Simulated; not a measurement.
Consider the formal exchange of groups at the Si–B bond: `FB[Si](F)(F)F` + CH₄ → `C[Si](F)(F)F` + `BF`.

Isolated molecules relaxed with PBE0-D4/def2-TZVP; ΔE leaves out vibrations. CCSD(T)/CBS adds triple-zeta CCSD(T) − MP2 to the extrapolated MP2 energy (def2 sets, frozen cores). This one scheme is used for every species. DFT in def2-TZVPP. B3LYP here is the variant with VWN-RPA as its local correlation; programs differ in this. HSE06 is defined as in plane-wave codes. One conformer a species, not always the lowest.

```json
{"level": "LDA (SPW92)", "ΔE (kcal/mol)": "-9.7", "difference from CCSD(T)/CBS": "1.7"}
{"level": "PBE-D4", "ΔE (kcal/mol)": "-8.3", "difference from CCSD(T)/CBS": "3.1"}
{"level": "r2SCAN-D4", "ΔE (kcal/mol)": "-10.9", "difference from CCSD(T)/CBS": "0.5"}
{"level": "B97M-V", "ΔE (kcal/mol)": "-10.4", "difference from CCSD(T)/CBS": "1.0"}
{"level": "B3LYP-D4", "ΔE (kcal/mol)": "-10.0", "difference from CCSD(T)/CBS": "1.4"}
{"level": "r2SCAN0-D4", "ΔE (kcal/mol)": "-11.8", "difference from CCSD(T)/CBS": "-0.4"}
{"level": "HSE06-D4", "ΔE (kcal/mol)": "-10.0", "difference from CCSD(T)/CBS": "1.4"}
{"level": "BHLYP-D4", "ΔE (kcal/mol)": "-11.5", "difference from CCSD(T)/CBS": "-0.1"}
{"level": "CAM-B3LYP-D4", "ΔE (kcal/mol)": "-10.8", "difference from CCSD(T)/CBS": "0.6"}
{"level": "ωB97X-V", "ΔE (kcal/mol)": "-10.5", "difference from CCSD(T)/CBS": "0.9"}
{"level": "ωB97M-V", "ΔE (kcal/mol)": "-11.9", "difference from CCSD(T)/CBS": "-0.5"}
{"level": "B2PLYP", "ΔE (kcal/mol)": "-10.9", "difference from CCSD(T)/CBS": "0.5"}
{"level": "PBE-QIDH", "ΔE (kcal/mol)": "-11.7", "difference from CCSD(T)/CBS": "-0.3"}
{"level": "PBE", "ΔE (kcal/mol)": "-8.2", "difference from CCSD(T)/CBS": "3.2"}
{"level": "revPBE", "ΔE (kcal/mol)": "-7.8", "difference from CCSD(T)/CBS": "3.6"}
{"level": "BLYP", "ΔE (kcal/mol)": "-8.4", "difference from CCSD(T)/CBS": "3.0"}
{"level": "r2SCAN", "ΔE (kcal/mol)": "-10.9", "difference from CCSD(T)/CBS": "0.5"}
{"level": "PBE0", "ΔE (kcal/mol)": "-9.9", "difference from CCSD(T)/CBS": "1.5"}
{"level": "B3LYP", "ΔE (kcal/mol)": "-9.9", "difference from CCSD(T)/CBS": "1.5"}
{"level": "r2SCANh", "ΔE (kcal/mol)": "-11.3", "difference from CCSD(T)/CBS": "0.1"}
{"level": "r2SCAN0", "ΔE (kcal/mol)": "-11.8", "difference from CCSD(T)/CBS": "-0.4"}
{"level": "HSE06", "ΔE (kcal/mol)": "-10.0", "difference from CCSD(T)/CBS": "1.4"}
{"level": "BHLYP", "ΔE (kcal/mol)": "-11.5", "difference from CCSD(T)/CBS": "-0.1"}
{"level": "LC-ωPBE", "ΔE (kcal/mol)": "-10.5", "difference from CCSD(T)/CBS": "0.9"}
{"level": "RPA@PBE/def2-TZVPP", "ΔE (kcal/mol)": "-10.8", "difference from CCSD(T)/CBS": "0.6"}
{"level": "HF/def2-SVP", "ΔE (kcal/mol)": "-12.0", "difference from CCSD(T)/CBS": "-0.6"}
{"level": "MP2/def2-SVP", "ΔE (kcal/mol)": "-11.6", "difference from CCSD(T)/CBS": "-0.2"}
{"level": "CCSD/def2-SVP", "ΔE (kcal/mol)": "-10.5", "difference from CCSD(T)/CBS": "0.9"}
{"level": "CCSD(T)/def2-SVP", "ΔE (kcal/mol)": "-10.2", "difference from CCSD(T)/CBS": "1.2"}
{"level": "HF/def2-TZVPP", "ΔE (kcal/mol)": "-12.6", "difference from CCSD(T)/CBS": "-1.2"}
{"level": "MP2/def2-TZVPP", "ΔE (kcal/mol)": "-12.7", "difference from CCSD(T)/CBS": "-1.3"}
{"level": "SCS-MP2/def2-TZVPP", "ΔE (kcal/mol)": "-12.1", "difference from CCSD(T)/CBS": "-0.7"}
{"level": "CCSD/def2-TZVPP", "ΔE (kcal/mol)": "-11.6", "difference from CCSD(T)/CBS": "-0.2"}
{"level": "CCSD(T)/def2-TZVPP", "ΔE (kcal/mol)": "-11.4", "difference from CCSD(T)/CBS": "0.0"}
{"level": "HF/def2-QZVPP", "ΔE (kcal/mol)": "-12.7", "difference from CCSD(T)/CBS": "-1.3"}
{"level": "MP2/def2-QZVPP", "ΔE (kcal/mol)": "-12.7", "difference from CCSD(T)/CBS": "-1.3"}
{"level": "SCS-MP2/def2-QZVPP", "ΔE (kcal/mol)": "-12.1", "difference from CCSD(T)/CBS": "-0.7"}
{"level": "HF/CBS(def2)", "ΔE (kcal/mol)": "-12.7", "difference from CCSD(T)/CBS": "-1.3"}
{"level": "MP2/CBS(def2)", "ΔE (kcal/mol)": "-12.7", "difference from CCSD(T)/CBS": "-1.3"}
{"level": "CCSD/CBS(def2)", "ΔE (kcal/mol)": "-11.7", "difference from CCSD(T)/CBS": "-0.3"}
{"level": "CCSD(T)/CBS", "ΔE (kcal/mol)": "-11.4", "difference from CCSD(T)/CBS": "0"}
```

Q: What do rigid-rotor, harmonic-oscillator terms from PBE0-D4/def2-TZVP frequencies (298.15 K, 1 bar) make of the CCSD(T)/CBS value? (Estimate.)

A: the program gave: ΔZPE = -0.5 kcal/mol, ΔH = -12.5 kcal/mol, ΔS = -6 J/(mol·K), ΔG = -12.0 kcal/mol. Modes under 50 cm⁻¹ make the entropy rough.

Largest T1 diagnostic among the species: 0.013.

From PBE to PBE0 (25 % exact exchange), in def2-TZVPP and without D4, ΔE moves by −1.7 kcal/mol. Leaving LDA and LC-ωPBE aside and taking each functional with its dispersion term where it has one, the values spread over 3.6 kcal/mol, from ωB97M-V to PBE-D4. LDA lies −1.4 kcal/mol from PBE without D4. At CCSD(T), def2-SVP lies +1.2 kcal/mol from the extrapolated value and def2-TZVPP +0.0 kcal/mol.

CCSD(T)/CBS has its own doubt, a few kJ/mol and more with outer-core shells, so smaller differences from it don't rank the levels.

Wall times of runs on species here (4 to 8 atoms): PBE-D4/def2-TZVPP single point (4 runs), 0.3 to 1.6 s each on 2 to 4 threads; CAM-B3LYP-D4/def2-TZVPP single point (4 runs), 0.35 to 2.2 s each on 2 to 4 threads; LC-wPBE/def2-TZVPP single point, 1.5 s on 4 threads; wB97X-V/def2-TZVPP single point (4 runs), 0.75 to 4.7 s each on 2 to 4 threads; PBE0-D4/def2-TZVP relaxation (4 runs), 0.85 to 15 s each on 2 to 4 threads; PBE0-D4/def2-TZVP vibrational analysis (4 runs), 1.7 to 71 s each on 2 to 4 threads. The processor was Arm Neoverse V2 (where recorded). Some hosts were shared, so the times are rough. The program was a development build.
